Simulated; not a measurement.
Values are calculated unless marked as measured or tabulated.
Species: Nb2+. Configuration: [Kr] 4d2.75 4f0.25 (fractional occupations, a model configuration).

Level of theory: scalar-relativistic Kohn-Sham, PBE, spin-polarised, spherical densities, finite nucleus; open shells are filled with parallel spins first (spin-orbit coupling, left out, can overturn this in heavy ions); Fermi nuclear charge, rms radius 4.324 fm (a radial shooting solver on a logarithmic mesh with Libxc functionals).

Energy parts (hartree):
| part | energy |
|---|---|
| total | -3818.72172 |
| kinetic | 3931.83607 |
| electron-nucleus | -9172.52239 |
| Hartree | 1540.16023 |
| exchange-correlation | -118.19564 |

Orbitals (lengths in bohr, moments of r in powers of bohr):
1s down: occ. 1; eigenvalue (hartree) -691.9001; <r> 0.03609; <r^4> 7.988e-06
1s up: occ. 1; eigenvalue (hartree) -691.8996; <r> 0.03609; <r^4> 7.988e-06
2s up: occ. 1; eigenvalue (hartree) -97.40497; <r> 0.1581; <r^4> 0.001493
2s down: occ. 1; eigenvalue (hartree) -97.39457; <r> 0.1580; <r^4> 0.001493
2p up: occ. 3; eigenvalue (hartree) -87.05084; <r> 0.1377; <r^4> 0.001071
2p down: occ. 3; eigenvalue (hartree) -87.04322; <r> 0.1377; <r^4> 0.001071
3s up: occ. 1; eigenvalue (hartree) -16.85145; <r> 0.4432; <r^4> 0.07872
3s down: occ. 1; eigenvalue (hartree) -16.84607; <r> 0.4432; <r^4> 0.07866
3p up: occ. 3; eigenvalue (hartree) -13.46713; <r> 0.4458; <r^4> 0.08778
3p down: occ. 3; eigenvalue (hartree) -13.46109; <r> 0.4458; <r^4> 0.08766
3d up: occ. 5; eigenvalue (hartree) -7.93654; <r> 0.4330; <r^4> 0.1003
3d down: occ. 5; eigenvalue (hartree) -7.92697; <r> 0.4329; <r^4> 0.09987
4s up: occ. 1; eigenvalue (hartree) -2.88143; <r> 1.156; <r^4> 3.468
4s down: occ. 1; eigenvalue (hartree) -2.81847; <r> 1.149; <r^4> 3.390
4p up: occ. 3; eigenvalue (hartree) -2.00029; <r> 1.290; <r^4> 5.717
4p down: occ. 3; eigenvalue (hartree) -1.92878; <r> 1.282; <r^4> 5.607
4d up: occ. 2.75; eigenvalue (hartree) -0.78899; <r> 1.810; <r^4> 27.38
4d down: occ. 0; eigenvalue (hartree) -0.70813; <r> 1.816; <r^4> 28.02
5s up: occ. 0; eigenvalue (hartree) -0.67707; <r> 2.987; <r^4> 147.7
5s down: occ. 0; eigenvalue (hartree) -0.60897; <r> 2.972; <r^4> 142.5
5p up: occ. 0; eigenvalue (hartree) -0.49507; <r> 3.580; <r^4> 308.6
4f up: occ. 0.25; eigenvalue (hartree) -0.19578; <r> 6.039; <r^4> 2767

The highest occupied level is 4f up at -5.327 eV. The configuration is held as typed, so some empty levels lie below it. Spin moment in Bohr magnetons: 3. Summed over all electrons, <r^2> = 39.77 bohr^2, which gives a Langevin (diamagnetic) susceptibility term of -31.5 x 10^-6 cm^3/mol. The density falls to 0.001 e/bohr^3 at r = 3.63 bohr. The electron density at the nucleus is 8.407e+04 e/bohr^3 (large components only).

The run behind this needed 0.34 s of wall time on one thread (processor not recorded).
